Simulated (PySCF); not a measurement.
**Partial charges of (Me2Al-mu-SMe)2**

Compound: (Me2Al-mu-SMe)2, C6H18Al2S2.
Cartesian coordinates in Å at the PBE0-D3(BJ)/def2-SVP level; atoms count from 1:
```
atom  x, y, z in Å
Al1    0.992    1.092    0.821
C2     0.154    1.533    2.540
C3     2.704    1.788    0.180
S4    -0.578    1.408   -0.944
C5    -2.196    1.325   -0.106
Al6   -0.100   -0.870   -1.445
C7    -1.771   -1.900   -1.442
C8     1.235   -0.861   -2.874
S9     1.097   -1.273    0.570
C10   -0.172   -1.892    1.725
H11   -0.047    2.616    2.609
H12   -0.798    1.013    2.732
H13    0.834    1.281    3.373
H14    3.524    1.504    0.862
H15    2.689    2.889    0.123
H16    2.969    1.413   -0.822
H17   -2.402    2.303    0.347
H18   -2.219    0.555    0.675
H19   -2.965    1.101   -0.856
H20   -2.355   -1.816   -0.512
H21   -2.427   -1.577   -2.269
H22   -1.564   -2.972   -1.601
H23    1.602   -1.882   -3.074
H24    0.809   -0.473   -3.814
H25    2.112   -0.240   -2.632
H26   -1.095   -1.301    1.684
H27   -0.399   -2.934    1.463
H28    0.237   -1.854    2.742
```

Density: PBE0/pcSseg-1 (pcSseg-2 on Al) (PySCF); schemes: Mulliken, IAO, Hirshfeld and ESP-fitted. Isolated species at its PBE0-D3(BJ)/def2-SVP geometry (one conformer only).

Task: What partial charge does each atom carry?

Result: In e; atoms taken as equivalent share a row and are averaged (×n: the atom named and its like, n in all):

```json
{"atom": "Al1/Al6", "environment": "aluminium bonded to 2 C and 2 S", "Mulliken": "+0.687", "IAO": "+0.832", "Hirshfeld": "+0.387", "ESP-fitted": "+0.985"}
{"atom": "C2/C3/C7/C8", "environment": "carbon bonded to Al and 3 H", "Mulliken": "-0.666", "IAO": "-0.790", "Hirshfeld": "-0.284", "ESP-fitted": "-0.852"}
{"atom": "S4/S9", "environment": "sulfur bonded to 2 Al and C", "Mulliken": "-0.343", "IAO": "-0.126", "Hirshfeld": "-0.043", "ESP-fitted": "-0.392"}
{"atom": "C5/C10", "environment": "carbon bonded to S and 3 H", "Mulliken": "-0.366", "IAO": "-0.475", "Hirshfeld": "-0.102", "ESP-fitted": "-0.271"}
{"atom": "H11 (×12)", "environment": "hydrogen on C2", "Mulliken": "+0.144", "IAO": "+0.145", "Hirshfeld": "+0.029", "ESP-fitted": "+0.166"}
{"atom": "H17 (×6)", "environment": "hydrogen on C5", "Mulliken": "+0.164", "IAO": "+0.159", "Hirshfeld": "+0.052", "ESP-fitted": "+0.129"}
```

Mean size of the charges over all atoms: ESP-fitted 0.338 e, IAO 0.311 e, Mulliken 0.291 e, Hirshfeld 0.102 e. Each set sums to the total charge, 0, to within 0.001 e. The IAO scheme counts the electrons in orthogonalised intrinsic atomic orbitals, a minimal basis polarised so that it spans the occupied orbitals exactly.

Some averages cover members that differ in this geometry: C2/C3/C7/C8, ESP-fitted -1.000 to -0.700; H11 (×12), ESP-fitted +0.107 to +0.217; H17 (×6), ESP-fitted +0.094 to +0.147 e.

Lowest charge. All schemes agree: Mulliken C2/C3/C7/C8 (-0.666); IAO C2/C3/C7/C8 (-0.790); Hirshfeld C2/C3/C7/C8 (-0.284); ESP-fitted C2/C3/C7/C8 (-0.852).

Highest charge. All schemes agree: Mulliken Al1/Al6 (+0.687); IAO Al1/Al6 (+0.832); Hirshfeld Al1/Al6 (+0.387); ESP-fitted Al1/Al6 (+0.985).

Task: How closely do the schemes follow one another over all atoms?

Result: Correlation coefficient and root-mean-square difference: Mulliken with IAO 0.98, 0.089 e; Mulliken with ESP-fitted 0.98, 0.126 e; IAO with Hirshfeld 0.98, 0.264 e; Hirshfeld with ESP-fitted 0.97, 0.308 e; IAO with ESP-fitted 0.97, 0.117 e; Mulliken with Hirshfeld 0.96, 0.217 e.

Task: How many electrons does the Hirshfeld scheme count on C2?

Result: Its own charge is -0.283 e, so Z − q = 6.283.

The PBE0/pcSseg-1 Al:pcSseg-2 NMR shielding run behind this (28 atoms in its input) took 66 s of wall time on 2 threads of Intel Xeon 6975P-C, with a peak memory of 2.5 GiB. The host was shared, so the time is rough.
